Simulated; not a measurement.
`c1c[se]c(-c2ccc(-c3ccc(-c4ccc(-c5ccc(-c6ccc(-c7ccc(-c8ccc[se]8)[se]7)[se]6)[se]5)[se]4)[se]3)[se]2)c1`. Total charge 0; singlet. Geometry r2SCAN-D4/def2-SVP; atoms count from 1.

```xyz
58

C   -14.541   -2.856   -0.301
C   -14.554   -4.063    0.355
Se  -12.843   -4.576    0.868
C   -12.198   -2.992    0.072
C   -10.801   -2.644    0.060
C   -10.214   -1.510   -0.486
C    -8.812   -1.417   -0.359
C    -8.186   -2.469    0.299
C    -6.798   -2.659    0.582
C    -6.177   -3.713    1.244
C    -4.778   -3.628    1.375
C    -4.182   -2.497    0.826
C    -2.790   -2.161    0.818
C    -1.736   -2.902    1.345
C    -0.454   -2.338    1.203
C    -0.392   -1.110    0.552
C     0.751   -0.304    0.261
C     0.810    0.922   -0.393
C     2.092    1.487   -0.535
C     3.147    0.751   -0.005
C     4.541    1.063    0.002
C     5.598    0.331    0.532
C     6.879    0.899    0.387
C     6.935    2.123   -0.269
C     8.075    2.933   -0.564
C     8.129    4.156   -1.220
C     9.412    4.724   -1.366
C    10.467    3.994   -0.837
C    11.867    4.308   -0.830
C    12.921    3.578   -0.303
C    14.209    4.157   -0.455
C    14.228    5.366   -1.105
Se   12.521    5.898   -1.615
Se    9.817    2.401   -0.057
Se    5.194    2.657   -0.778
Se    2.490   -0.842    0.773
Se   -2.132   -0.567    0.053
Se   -5.500   -1.393    0.048
Se   -9.477   -3.746    0.826
C   -13.257   -2.269   -0.459
H   -15.454   -2.387   -0.676
H   -15.415   -4.690    0.586
H   -10.806   -0.739   -0.984
H    -8.244   -0.568   -0.750
H    -6.752   -4.557    1.639
H    -4.192   -4.400    1.879
H    -1.899   -3.863    1.839
H     0.447   -2.831    1.579
H    -0.091    1.413   -0.772
H     2.258    2.447   -1.032
H     5.436   -0.629    1.031
H     7.782    0.411    0.766
H     7.227    4.644   -1.599
H     9.573    5.683   -1.866
H    12.761    2.617    0.195
H    15.119    3.680   -0.082
H    15.094    5.988   -1.332
H   -13.106   -1.312   -0.965
```

Single mean-field runs in def2-SVP are fitted with def2-universal-jkfit.

Question: Estimate the Mulliken populations of the heavy atoms from the PBE0/def2-SVP orbitals of the program.

Answer: 
```json
{"atom": "C1", "charge (e)": "0.00"}
{"atom": "C2", "charge (e)": "-0.16"}
{"atom": "Se3", "charge (e)": "0.20"}
{"atom": "C4", "charge (e)": "-0.14"}
{"atom": "C5", "charge (e)": "-0.11"}
{"atom": "C6", "charge (e)": "-0.02"}
{"atom": "C7", "charge (e)": "-0.04"}
{"atom": "C8", "charge (e)": "-0.11"}
{"atom": "C9", "charge (e)": "-0.11"}
{"atom": "C10", "charge (e)": "-0.04"}
{"atom": "C11", "charge (e)": "-0.02"}
{"atom": "C12", "charge (e)": "-0.12"}
{"atom": "C13", "charge (e)": "-0.12"}
{"atom": "C14", "charge (e)": "-0.02"}
{"atom": "C15", "charge (e)": "-0.04"}
{"atom": "C16", "charge (e)": "-0.11"}
{"atom": "C17", "charge (e)": "-0.11"}
{"atom": "C18", "charge (e)": "-0.04"}
{"atom": "C19", "charge (e)": "-0.04"}
{"atom": "C20", "charge (e)": "-0.11"}
{"atom": "C21", "charge (e)": "-0.11"}
{"atom": "C22", "charge (e)": "-0.04"}
{"atom": "C23", "charge (e)": "-0.04"}
{"atom": "C24", "charge (e)": "-0.11"}
{"atom": "C25", "charge (e)": "-0.11"}
{"atom": "C26", "charge (e)": "-0.04"}
{"atom": "C27", "charge (e)": "-0.04"}
{"atom": "C28", "charge (e)": "-0.10"}
{"atom": "C29", "charge (e)": "-0.13"}
{"atom": "C30", "charge (e)": "-0.05"}
{"atom": "C31", "charge (e)": "0.01"}
{"atom": "C32", "charge (e)": "-0.16"}
{"atom": "Se33", "charge (e)": "0.21"}
{"atom": "Se34", "charge (e)": "0.23"}
{"atom": "Se35", "charge (e)": "0.23"}
{"atom": "Se36", "charge (e)": "0.23"}
{"atom": "Se37", "charge (e)": "0.22"}
{"atom": "Se38", "charge (e)": "0.22"}
{"atom": "Se39", "charge (e)": "0.22"}
{"atom": "C40", "charge (e)": "-0.03"}
```
Mulliken values and Mayer orders depend strongly on the basis.

Question: And the Mayer bond orders between bonded heavy atoms (over 0.3, the first 40 of 47)?

Answer: C1–C2 1.57 (1.37 Å); C1–C40 1.27 (1.42 Å); C2–Se3 1.16 (1.86 Å); Se3–C4 1.11 (1.89 Å); C4–C5 1.16 (1.44 Å); C4–C40 1.53 (1.39 Å); C5–C6 1.51 (1.39 Å); C5–Se39 1.10 (1.89 Å); C6–C7 1.30 (1.41 Å); C7–C8 1.48 (1.39 Å); C8–C9 1.21 (1.43 Å); C8–Se39 1.09 (1.89 Å); C9–C10 1.47 (1.39 Å); C9–Se38 1.09 (1.89 Å); C10–C11 1.31 (1.41 Å); C11–C12 1.49 (1.39 Å); C12–C13 1.19 (1.43 Å); C12–Se38 1.09 (1.89 Å); C13–C14 1.49 (1.39 Å); C13–Se37 1.09 (1.89 Å); C14–C15 1.31 (1.41 Å); C15–C16 1.47 (1.39 Å); C16–C17 1.22 (1.43 Å); C16–Se37 1.09 (1.89 Å); C17–C18 1.47 (1.39 Å); C17–Se36 1.09 (1.89 Å); C18–C19 1.31 (1.41 Å); C19–C20 1.47 (1.39 Å); C20–C21 1.21 (1.43 Å); C20–Se36 1.09 (1.89 Å); C21–C22 1.48 (1.39 Å); C21–Se35 1.09 (1.89 Å); C22–C23 1.31 (1.41 Å); C23–C24 1.48 (1.39 Å); C24–C25 1.21 (1.43 Å); C24–Se35 1.09 (1.89 Å); C25–C26 1.48 (1.39 Å); C25–Se34 1.09 (1.89 Å); C26–C27 1.30 (1.41 Å); C27–C28 1.50 (1.39 Å).
